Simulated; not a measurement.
The gradient vanishes at this geometry of [In(O)H2]− (point group C2v).

```xyz
4

In     0.0429     0.0000     0.0000
O      1.9719     0.0000     0.0000
H     -1.0074     1.4657     0.0000
H     -1.0074    -1.4657     0.0000
```
Charge -1, spin multiplicity 1.

Q: Minimum or saddle, according to PBE-D3(BJ)/def2-TZVPD with def2 ECPs, restricted?

A: Minimum. Harmonic wavenumbers (cm⁻¹): 342, 427, 583, 671, 1437, 1513. The finite-difference Hessian keeps the D3 coordination weights fixed.
